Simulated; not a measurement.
C5H13O3Si, charge -1, singlet, geometry from GFN2-xTB (a state made from the parent by changing its charge) (a gas-phase anion, which may not be bound at this level); the program with B3LYP/STO-3G.

The input:
Input:
```yaml
crystal:
  periodic: [false, false, false]
  atoms:
    - {symbol: C, position_ang: [2.92237817, 0.77398995, 1.61569906]}
    - {symbol: C, position_ang: [1.75021911, 0.94838033, 0.65023677]}
    - {symbol: O, position_ang: [1.03712370, -0.22570211, 0.53698829]}
    - {symbol: Si, position_ang: [0.10784609, -0.47823080, -0.86526091]}
    - {symbol: C, position_ang: [-0.21174944, -2.35403377, -0.65381762]}
    - {symbol: O, position_ang: [0.68187867, 0.05422460, -2.18509740]}
    - {symbol: O, position_ang: [-1.37181797, 0.26404594, -0.50486121]}
    - {symbol: C, position_ang: [-1.99080766, 0.14018962, 0.72199188]}
    - {symbol: C, position_ang: [-2.95457950, 1.30613660, 0.94841538]}
    - {symbol: H, position_ang: [3.48112462, 1.70438206, 1.70950690]}
    - {symbol: H, position_ang: [2.55665386, 0.47649589, 2.59704553]}
    - {symbol: H, position_ang: [3.58342059, -0.00557516, 1.24481265]}
    - {symbol: H, position_ang: [2.12242612, 1.25824295, -0.33576570]}
    - {symbol: H, position_ang: [1.09364176, 1.75928563, 1.01732655]}
    - {symbol: H, position_ang: [0.61168567, -2.93635489, -1.05632001]}
    - {symbol: H, position_ang: [-0.35797720, -2.65468096, 0.38066677]}
    - {symbol: H, position_ang: [-1.10448079, -2.62679921, -1.21217603]}
    - {symbol: H, position_ang: [-2.55752204, -0.80827856, 0.77143532]}
    - {symbol: H, position_ang: [-1.24877414, 0.12061528, 1.53558720]}
    - {symbol: H, position_ang: [-3.69939736, 1.32640823, 0.15577847]}
    - {symbol: H, position_ang: [-3.45596206, 1.20866755, 1.91146958]}
    - {symbol: H, position_ang: [-2.40492344, 2.24429829, 0.92289512]}
basis:
  gaussian:
    orbitals: STO-3G
hamiltonian:
  xc: b3lyp
total_charge: -1
```

What the program printed (banner, timings and long lists left out):

```
Functional definition: B3LYP
864 factors; integrals over basis functions are off by at most 3.6e-5 eV
mean field evaluation 1: about -19165.6873 eV, gradient 4.2e1 eV
mean field evaluation 2: about -19114.9708 eV, gradient 1.5e2 eV
mean field evaluation 4: about -19172.3097 eV, gradient 7.3e0 eV
mean field evaluation 8: about -19172.3979 eV, gradient 7.6e-2 eV
mean field -19172.39789428 eV, -704.5726270969 hartree, gradient 5.7e-5 eV, S^2 0.000000; 0 other end points of the search recorded, 0 dependent functions left out
reference -19172.39816647 eV, -704.5726370997 hartree; 41, 41 occupied and 21, 21 virtual orbitals, 864 factors
Total energy: -19172.39816647 eV, -704.5726370997 hartree
```
